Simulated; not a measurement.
Geometry optimisation of C4H20N4NiO2⁺, that is cis-[Ni(H2O)2(en)2]2+ with one electron more.

```yaml
crystal:
  periodic: [false, false, false]
  atoms:
    - {symbol: Ni, position_ang: [0.287460, 0.000181, 0.287127]}
    - {symbol: O, position_ang: [0.403967, 0.009489, 2.480476]}
    - {symbol: H, position_ang: [1.078302, 0.472975, 3.015967]}
    - {symbol: H, position_ang: [-0.116723, -0.500850, 3.131259]}
    - {symbol: O, position_ang: [2.480239, -0.014071, 0.403541]}
    - {symbol: H, position_ang: [3.010645, -0.461157, 1.092930]}
    - {symbol: H, position_ang: [3.133793, 0.489929, -0.119888]}
    - {symbol: N, position_ang: [-1.812756, 0.169423, 0.418596]}
    - {symbol: C, position_ang: [-2.107384, 1.554920, 0.879270]}
    - {symbol: C, position_ang: [-1.191260, 2.523501, 0.146255]}
    - {symbol: N, position_ang: [0.220540, 2.110432, 0.366601]}
    - {symbol: H, position_ang: [-2.280136, 0.006753, -0.487392]}
    - {symbol: H, position_ang: [-2.257521, -0.507049, 1.057214]}
    - {symbol: H, position_ang: [-3.171844, 1.830091, 0.728050]}
    - {symbol: H, position_ang: [-1.908642, 1.595488, 1.969627]}
    - {symbol: H, position_ang: [-1.392985, 2.496960, -0.945437]}
    - {symbol: H, position_ang: [-1.383273, 3.565003, 0.478926]}
    - {symbol: H, position_ang: [0.511541, 2.408895, 1.310481]}
    - {symbol: H, position_ang: [0.839564, 2.629119, -0.273856]}
    - {symbol: N, position_ang: [0.367873, -2.109929, 0.220166]}
    - {symbol: C, position_ang: [0.147226, -2.523441, -1.191406]}
    - {symbol: C, position_ang: [0.879275, -1.554657, -2.108082]}
    - {symbol: N, position_ang: [0.418500, -0.169213, -1.813174]}
    - {symbol: H, position_ang: [1.312888, -2.405710, 0.510258]}
    - {symbol: H, position_ang: [-0.270927, -2.630119, 0.839633]}
    - {symbol: H, position_ang: [0.480615, -3.564733, -1.383335]}
    - {symbol: H, position_ang: [-0.944571, -2.497754, -1.392701]}
    - {symbol: H, position_ang: [1.969783, -1.595096, -1.910205]}
    - {symbol: H, position_ang: [0.727267, -1.829857, -3.172415]}
    - {symbol: H, position_ang: [-0.487941, -0.006890, -2.279797]}
    - {symbol: H, position_ang: [1.056464, 0.507390, -2.258698]}
basis:
  gaussian: {orbitals: def2-SVP}
total_charge: 1
magnetization: {spin_polarized: true, initial_magnetization: 1}
hamiltonian: {xc: pbe, dispersion: d4}
scf: {lower_state_search: "off"}
output: {orbitals: {seedname: orbitals}}
relax: {f_tol: 0.03, max_steps: 70}
```

```sh
$ dft run in.yaml --threads 2 --pin off --events-out ev --progress --plain --max-ram 22528MiB --backend cuda --devices 0, --max-vram 18GiB
```

Output, abridged:

```
Functional definition: PBE
mean field -55527.57010835 eV, -2040.6005635432 hartree, gradient 2.7e-6 eV, S^2 1.012440; 0 other end points of the search recorded, 0 dependent functions left out
relax step   1: F+E_penalty+E_count = -55528.43500859 eV  Δ(F+E_penalty+E_count) = +0.000e0 eV  max|allowed force component| = 5.540e-1 eV/Å  Δτ_max = 0.0000 Å  (96 SCF iters, accepted)
mean field -55527.72104043 eV, -2040.6061101946 hartree, gradient 1.9e-6 eV, S^2 0.949999; 0 other end points of the search recorded, 0 dependent functions left out
relax step   2: F+E_penalty+E_count = -55528.57584416 eV  Δ(F+E_penalty+E_count) = -1.408e-1 eV  max|allowed force component| = 9.251e-1 eV/Å  Δτ_max = 0.1949 Å  (38 SCF iters, accepted)
mean field -55527.87643913 eV, -2040.6118209917 hartree, gradient 1.6e-6 eV, S^2 0.869830; 0 other end points of the search recorded, 0 dependent functions left out
relax step   3: F+E_penalty+E_count = -55528.71571197 eV  Δ(F+E_penalty+E_count) = -1.399e-1 eV  max|allowed force component| = 1.704e0 eV/Å  Δτ_max = 0.1919 Å  (37 SCF iters, accepted)
mean field -55528.01888890 eV, -2040.6170559239 hartree, gradient 2.5e-6 eV, S^2 0.816456; 0 other end points of the search recorded, 0 dependent functions left out
relax step   4: F+E_penalty+E_count = -55528.85196447 eV  Δ(F+E_penalty+E_count) = -1.363e-1 eV  max|allowed force component| = 1.219e0 eV/Å  Δτ_max = 0.2000 Å  (34 SCF iters, accepted)
mean field -55528.14697165 eV, -2040.6217628781 hartree, gradient 2.9e-6 eV, S^2 0.793898; 0 other end points of the search recorded, 0 dependent functions left out
relax step   5: F+E_penalty+E_count = -55528.97278480 eV  Δ(F+E_penalty+E_count) = -1.208e-1 eV  max|allowed force component| = 6.266e-1 eV/Å  Δτ_max = 0.1935 Å  (30 SCF iters, accepted)
mean field -55528.26976139 eV, -2040.6262753180 hartree, gradient 2.6e-6 eV, S^2 0.784949; 0 other end points of the search recorded, 0 dependent functions left out
relax step   6: F+E_penalty+E_count = -55529.08849670 eV  Δ(F+E_penalty+E_count) = -1.157e-1 eV  max|allowed force component| = 7.698e-1 eV/Å  Δτ_max = 0.2000 Å  (28 SCF iters, accepted)
mean field -55528.38686487 eV, -2040.6305787914 hartree, gradient 2.1e-6 eV, S^2 0.782974; 0 other end points of the search recorded, 0 dependent functions left out
relax step   7: F+E_penalty+E_count = -55529.20214075 eV  Δ(F+E_penalty+E_count) = -1.136e-1 eV  max|allowed force component| = 1.203e0 eV/Å  Δτ_max = 0.1951 Å  (28 SCF iters, accepted)
mean field -55528.51264462 eV, -2040.6352011119 hartree, gradient 2.9e-6 eV, S^2 0.781690; 0 other end points of the search recorded, 0 dependent functions left out
relax step   8: F+E_penalty+E_count = -55529.32677074 eV  Δ(F+E_penalty+E_count) = -1.246e-1 eV  max|allowed force component| = 9.549e-1 eV/Å  Δτ_max = 0.1903 Å  (28 SCF iters, accepted)
mean field -55528.60424791 eV, -2040.6385674708 hartree, gradient 2.2e-6 eV, S^2 0.782300; 0 other end points of the search recorded, 0 dependent functions left out
relax step   9: F+E_penalty+E_count = -55529.41905080 eV  Δ(F+E_penalty+E_count) = -9.228e-2 eV  max|allowed force component| = 6.006e-1 eV/Å  Δτ_max = 0.1938 Å  (28 SCF iters, accepted)
mean field -55528.67193520 eV, -2040.6410549328 hartree, gradient 9.0e-7 eV, S^2 0.784325; 0 other end points of the search recorded, 0 dependent functions left out
relax step  10: F+E_penalty+E_count = -55529.48853690 eV  Δ(F+E_penalty+E_count) = -6.949e-2 eV  max|allowed force component| = 3.748e-1 eV/Å  Δτ_max = 0.1971 Å  (28 SCF iters, accepted)
mean field -55528.71676562 eV, -2040.6427024204 hartree, gradient 2.5e-6 eV, S^2 0.786026; 0 other end points of the search recorded, 0 dependent functions left out
relax step  11: F+E_penalty+E_count = -55529.53839540 eV  Δ(F+E_penalty+E_count) = -4.986e-2 eV  max|allowed force component| = 2.289e-1 eV/Å  Δτ_max = 0.2000 Å  (28 SCF iters, accepted)
mean field -55528.75467253 eV, -2040.6440954738 hartree, gradient 2.5e-6 eV, S^2 0.784021; 0 other end points of the search recorded, 0 dependent functions left out
relax step  12: F+E_penalty+E_count = -55529.57845492 eV  Δ(F+E_penalty+E_count) = -4.006e-2 eV  max|allowed force component| = 4.951e-1 eV/Å  Δτ_max = 0.1968 Å  (28 SCF iters, accepted)
mean field -55528.77231616 eV, -2040.6447438651 hartree, gradient 2.0e-6 eV, S^2 0.779008; 0 other end points of the search recorded, 0 dependent functions left out
relax step  13: F+E_penalty+E_count = -55529.60106613 eV  Δ(F+E_penalty+E_count) = -2.261e-2 eV  max|allowed force component| = 7.774e-1 eV/Å  Δτ_max = 0.1974 Å  (29 SCF iters, accepted)
mean field -55528.78626885 eV, -2040.6452566171 hartree, gradient 1.6e-6 eV, S^2 0.774587; 0 other end points of the search recorded, 0 dependent functions left out
relax step  14: F+E_penalty+E_count = -55529.61976435 eV  Δ(F+E_penalty+E_count) = -1.870e-2 eV  max|allowed force component| = 5.387e-1 eV/Å  Δτ_max = 0.1929 Å  (28 SCF iters, accepted)
mean field -55528.80276440 eV, -2040.6458628173 hartree, gradient 1.6e-6 eV, S^2 0.772521; 0 other end points of the search recorded, 0 dependent functions left out
relax step  15: F+E_penalty+E_count = -55529.63752393 eV  Δ(F+E_penalty+E_count) = -1.776e-2 eV  max|allowed force component| = 1.403e-1 eV/Å  Δτ_max = 0.1998 Å  (28 SCF iters, accepted)
mean field -55528.80936689 eV, -2040.6461054543 hartree, gradient 2.5e-6 eV, S^2 0.770223; 0 other end points of the search recorded, 0 dependent functions left out
relax step  16: F+E_penalty+E_count = -55529.64654182 eV  Δ(F+E_penalty+E_count) = -9.018e-3 eV  max|allowed force component| = 5.674e-2 eV/Å  Δτ_max = 0.0780 Å  (25 SCF iters, accepted)
mean field -55528.81198180 eV, -2040.6462015504 hartree, gradient 1.9e-6 eV, S^2 0.769517; 0 other end points of the search recorded, 0 dependent functions left out
relax step  17: F+E_penalty+E_count = -55529.64901922 eV  Δ(F+E_penalty+E_count) = -2.477e-3 eV  max|allowed force component| = 4.102e-2 eV/Å  Δτ_max = 0.0490 Å  (24 SCF iters, accepted)
mean field -55528.81405564 eV, -2040.6462777628 hartree, gradient 2.7e-6 eV, S^2 0.768666; 0 other end points of the search recorded, 0 dependent functions left out
relax step  18: F+E_penalty+E_count = -55529.65085704 eV  Δ(F+E_penalty+E_count) = -1.838e-3 eV  max|allowed force component| = 4.263e-2 eV/Å  Δτ_max = 0.0751 Å  (24 SCF iters, accepted)
mean field -55528.81461460 eV, -2040.6462983043 hartree, gradient 2.0e-6 eV, S^2 0.768601; 0 other end points of the search recorded, 0 dependent functions left out
relax step  19: F+E_penalty+E_count = -55529.65132374 eV  Δ(F+E_penalty+E_count) = -4.667e-4 eV  max|allowed force component| = 3.425e-2 eV/Å  Δτ_max = 0.0175 Å  (24 SCF iters, accepted)
mean field -55528.81538027 eV, -2040.6463264421 hartree, gradient 2.2e-6 eV, S^2 0.768593; 0 other end points of the search recorded, 0 dependent functions left out
relax step  20: F+E_penalty+E_count = -55529.65158506 eV  Δ(F+E_penalty+E_count) = -2.613e-4 eV  max|allowed force component| = 2.013e-2 eV/Å  Δτ_max = 0.0264 Å  (24 SCF iters, accepted)
Total energy: -55529.65165456 eV, -2040.6770589553 hartree
Atom 0 at     0.112005     0.019408     0.142124 Å, force    -0.000531    -0.008776     0.000071 eV/Å
Atom 1 at     0.580826     0.186114     2.353966 Å, force    -0.004239    -0.001935     0.005341 eV/Å
Atom 2 at     1.536108    -0.082990     2.220743 Å, force     0.005470    -0.005251    -0.001084 eV/Å
Atom 3 at     0.250472    -0.393407     3.066141 Å, force    -0.001696     0.004189    -0.001647 eV/Å
Atom 4 at     2.773869    -0.594772     1.120419 Å, force    -0.020127     0.010220    -0.015585 eV/Å
Atom 5 at     3.625256    -0.127879     1.008470 Å, force     0.001899    -0.002725    -0.000930 eV/Å
Atom 6 at     2.108680    -0.157525     0.452852 Å, force     0.015228     0.001908     0.014069 eV/Å
Atom 7 at    -2.143064     0.288195     0.379162 Å, force    -0.002313    -0.000126    -0.001692 eV/Å
Atom 8 at    -2.226896     1.665152     0.900495 Å, force     0.000229    -0.000249     0.001647 eV/Å
Atom 9 at    -1.234181     2.568534     0.174313 Å, force     0.001628    -0.001977    -0.000376 eV/Å
Atom 10 at     0.140108     2.046967     0.342636 Å, force     0.001200     0.008947     0.002568 eV/Å
Atom 11 at    -2.650438     0.229056    -0.516105 Å, force     0.002286     0.000385     0.001777 eV/Å
Atom 12 at    -2.647664    -0.350019     1.008963 Å, force     0.000890     0.000647    -0.000743 eV/Å
Atom 13 at    -3.244743     2.110429     0.828572 Å, force    -0.000890     0.001046    -0.000002 eV/Å
Atom 14 at    -1.965492     1.635941     1.979238 Å, force     0.001460     0.000143    -0.000232 eV/Å
Atom 15 at    -1.465886     2.587019    -0.912748 Å, force     0.000108    -0.000517    -0.000228 eV/Å
Atom 16 at    -1.345247     3.612622     0.543185 Å, force    -0.001231    -0.001506    -0.000777 eV/Å
Atom 17 at     0.435694     2.166034     1.325415 Å, force    -0.002497    -0.002354    -0.000090 eV/Å
Atom 18 at     0.796617     2.600728    -0.223281 Å, force     0.000559    -0.000188    -0.002922 eV/Å
Atom 19 at     0.481646    -2.001333     0.212649 Å, force     0.007945     0.003986     0.005917 eV/Å
Atom 20 at     0.357244    -2.526555    -1.161026 Å, force    -0.004198    -0.005703    -0.008083 eV/Å
Atom 21 at     0.939706    -1.506184    -2.133992 Å, force    -0.002838     0.005328    -0.000220 eV/Å
Atom 22 at     0.264983    -0.203021    -1.928883 Å, force     0.004887    -0.000729    -0.004782 eV/Å
Atom 23 at     1.459449    -2.089110     0.541379 Å, force    -0.001063    -0.005281     0.001129 eV/Å
Atom 24 at    -0.088548    -2.563996     0.858576 Å, force    -0.004046     0.001484     0.000467 eV/Å
Atom 25 at     0.857050    -3.510478    -1.300820 Å, force    -0.001123     0.004739     0.000219 eV/Å
Atom 26 at    -0.721545    -2.679218    -1.379354 Å, force     0.004691    -0.000413     0.001160 eV/Å
Atom 27 at     2.018639    -1.364472    -1.916099 Å, force    -0.002818    -0.001846    -0.000528 eV/Å
Atom 28 at     0.856972    -1.881776    -3.177866 Å, force     0.000389     0.000681    -0.000063 eV/Å
Atom 29 at    -0.655338    -0.219808    -2.397679 Å, force     0.004273    -0.001409     0.004820 eV/Å
Atom 30 at     0.793695     0.536366    -2.411455 Å, force    -0.003531    -0.002717     0.000798 eV/Å
Dipole moment:    -0.251302     0.045880    -0.266290 e Å
Checks for a lower state left out: stability, starts, cluster_reference, orbital_swaps, neighbouring_geometries, increment
```

Hardware: 2 threads of AMD EPYC 7R13 on a shared host and a share (18 GiB) of an NVIDIA H100 80GB HBM3. Wall time 2.1 min, peak host memory 0.98 GiB.

In the doublet geometry the species has come apart into loosely held pieces. The name describes the triplet; other states may take another shape.
